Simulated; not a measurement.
Computed with an electronic-structure code on PBE0-D4/def2-TZVP structures; ΔE is electronic, products minus reactants. CCSD(T)/CBS is the MP2 limit (def2-TZVPP, def2-QZVPP) plus CCSD(T) − MP2 in def2-TZVPP, frozen cores. This one scheme is used for every species. Functionals use def2-TZVPP. B3LYP here is the variant with VWN-RPA as its local correlation; programs differ in this. Each species was taken in one conformer, which may not be the lowest.

Consider the formal exchange of groups at the Si–C bond: `N[SiH](F)CO` + `C[SiH](N)O` → `C[Si@H](N)[Si@@H](N)F` + `OCO`.

`N[SiH](F)CO`:

Cartesian coordinates in Å:
```
N -0.827 0.057 -1.512
Si -0.951 -0.114 0.167
F -1.657 1.124 0.910
C 0.801 -0.268 0.825
O 1.622 0.635 0.092
H -1.622 0.062 -2.128
H -0.042 0.564 -1.888
H -1.794 -1.284 0.509
H 1.136 -1.308 0.702
H 0.814 -0.046 1.901
H 2.521 0.576 0.422
```

`C[SiH](N)O`:

Z-matrix (Å, degrees):
```
C
Si 1 1.862
H 1 1.092 2 110.2
H 1 1.094 2 111.2 3 119.4
H 1 1.093 2 111.4 3 -119.9
N 2 1.716 1 106.8 3 175.6
O 2 1.649 1 113.3 3 54.6
H 2 1.487 1 110.5 3 -59.5
H 6 1.006 2 120.4 1 21.4
H 6 1.007 2 121.6 1 170.4
H 7 0.959 2 115.6 1 73.3
```

`C[Si@H](N)[Si@@H](N)F`:

```xyz
15

C     1.515    0.948    1.017
Si    0.673    0.473   -0.583
N    -0.646    1.573   -0.841
Si   -0.365   -1.621   -0.415
N    -1.596   -1.420    0.743
F    -0.914   -2.039   -1.878
H     2.354    0.279    1.223
H     1.909    1.967    0.965
H     0.816    0.889    1.854
H     1.705    0.473   -1.668
H    -0.476    2.561   -0.719
H    -1.236    1.428   -1.647
H     0.471   -2.774    0.011
H    -2.105   -0.552    0.788
H    -2.104   -2.186    1.152
```

`OCO`:

Z-matrix (Å, degrees):
```
C
O 1 1.397
O 1 1.396 2 112.9
H 1 1.095 2 105.2 3 -122.5
H 1 1.095 2 112.0 3 118.6
H 2 0.962 1 107.9 3 -61.7
H 3 0.962 1 107.9 2 -61.7
```

```
             level  ΔE (kcal/mol)  difference from CCSD(T)/CBS
            PBE-D4           31.4                         -7.2
           PBE0-D4           33.6                         -5.0
           ωB97X-V           36.1                         -2.5
            B2PLYP           38.4                         -0.2
               PBE           31.9                         -6.7
            r2SCAN           36.9                         -1.7
              PBE0           34.1                         -4.5
             B3LYP           37.0                         -1.6
     HF/def2-TZVPP           40.3                          1.7
SCS-MP2/def2-TZVPP           39.5                          0.9
   CCSD/def2-TZVPP           38.3                         -0.3
CCSD(T)/def2-TZVPP           37.6                         -1.0
     HF/def2-QZVPP           40.8                          2.2
    MP2/def2-QZVPP           40.8                          2.2
SCS-MP2/def2-QZVPP           40.3                          1.7
      HF/CBS(def2)           40.9                          2.3
       CCSD(T)/CBS           38.6                            0
```

Largest T1 diagnostic among the species: 0.011.

The D4 term adds −0.8 kcal/mol with B3LYP and −0.5 kcal/mol with PBE0; it sums over pairs of atoms, weighted by their polarisabilities, and B3LYP, whose exchange is more repulsive, gets the larger term. From PBE to PBE0 (25 % exact exchange), in def2-TZVPP and without D4, ΔE moves by +2.2 kcal/mol.

CCSD(T)/CBS has its own doubt, a few kJ/mol and more with outer-core shells, so smaller differences from it don't rank the levels.

Wall-clock times of runs on species here (7 to 15 atoms): PBE0-D4/def2-TZVPP single point (4 runs), 1 to 3.5 s each on 2 to 4 threads, plus one NVIDIA H100 GPU for one of the runs; PBE-D4/def2-TZVPP single point (4 runs), 1.1 to 3.1 s each on 2 to 4 threads, plus one NVIDIA H100 GPU for one of the runs; wB97X-V/def2-TZVPP single point (4 runs), 2.7 to 10 s each on 2 to 4 threads, plus one NVIDIA H100 GPU for one of the runs; MP2/def2-QZVPP single point (3 runs), 4.2 to 26 s each on 2 to 4 threads, plus one NVIDIA H100 GPU for one of the runs; CCSD(T)/def2-TZVPP single point (4 runs), 6.5 s to 2.3 min each on 2 to 4 threads, plus one NVIDIA H100 GPU for one of the runs; PBE0-D4/def2-TZVP vibrational analysis (2 runs), 67 s to 2.5 min each on 2 to 4 threads. They ran on AMD EPYC 7R13 or AMD EPYC 9R45 (where recorded). Some hosts and some GPUs were shared, and the program was a development build.
